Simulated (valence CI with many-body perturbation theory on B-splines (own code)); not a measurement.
**Pa57+: key properties**

Method: configuration interaction combined with many-body perturbation theory (CI+MBPT): six valence electrons over a frozen Dirac-Fock core [Ar] 3d10, radial functions for each j: 9 s, 9 p, 8 d, 6 f, 3 g, 1 h, with the one-electron correlation potential Σ1 (screened to all orders), the two-electron term Σ2, the three-electron term Σ3, Breit, model QED; selected single and double excitations, second order for the rest, scaled by the run's own slope (own B-spline code, finite nucleus).

No measured spectrum was set against this ion. As an estimate, large intervals hold to a few tenths of a per cent, small ones and those within an open d or f shell to about a per cent. Among the levels kept, up to 620 cm⁻¹ of a level comes from second order outside the variational space, and about a tenth of that is noise between levels of different J, which matters for small intervals.

Levels are named by their leading jj configuration (3d3/2^4 stands for four electrons in 3d with j = 3/2), which in mixed levels can hold well under half, so a name can repeat and another be missing.

Rates and lifetimes use the calculated energies. Strong lines usually hold to 10 to 20 %, long lifetimes can be off by a factor of two.

Problem. What is the ground level?

Solution. (4s^2 4p1/2^2 4p3/2^2) J=2, composition 68 % 4s2 4p4 3P + 32 % 4s2 4p4 1D, g = 1.332.

Problem. Name the longest-lived excited levels whose lifetime is computed, and their main decay.

Solution. (4s^2 4p1/2^2 4p3/2 4d3/2) J=0 at 1773.5 × 10³ cm⁻¹ lives 539 ms, mostly by M2 to (4s^2 4p1/2^2 4p3/2^2) J=2; (4s^2 4p1/2^2 4p3/2^2) J=0 at 96.85 × 10³ cm⁻¹ lives 113 ms, mostly by E2 to (4s^2 4p1/2^2 4p3/2^2) J=2; (4s^2 4p1/2^2 4p3/2 4d5/2) J=4 at 2236.1 × 10³ cm⁻¹ lives 916 ns, mostly by M1 to (4s^2 4p1/2^2 4p3/2 4d3/2) J=3.

Problem. Among levels below 4604.4 × 10³ cm⁻¹, which E1 lines absorb most strongly from the ground level?

Solution. to (4s^2 4p1/2 4p3/2^2 4d3/2) J=3 at 2.363 nm, f = 0.722; to (4s^2 4p1/2 4p3/2^2 4d3/2) J=2 at 2.354 nm, f = 0.598; to (4s^2 4p1/2^2 4p3/2 4d5/2) J=3 at 4.182 nm, f = 0.462.

Problem. Where does the other parity begin?

Solution. At (4s^2 4p1/2^2 4p3/2 4d3/2) J=2, 1740.7 × 10³ cm⁻¹.

Problem. How well does LS coupling describe the low levels?

Solution. Among the lowest 20 levels the leading LS term, summed over configurations, holds 53 % on average. For single configurations the figures are 52 % in LS and 98 % in jj coupling. Terms mix most in the J = 3 level at 1785.5 × 10³ cm⁻¹, where the leading one holds 28 %.

Time and hardware: the calculation behind this needed 14 min of wall time on one thread of Intel Xeon at 2.3 GHz. The host was shared with other jobs, which can slow a run.
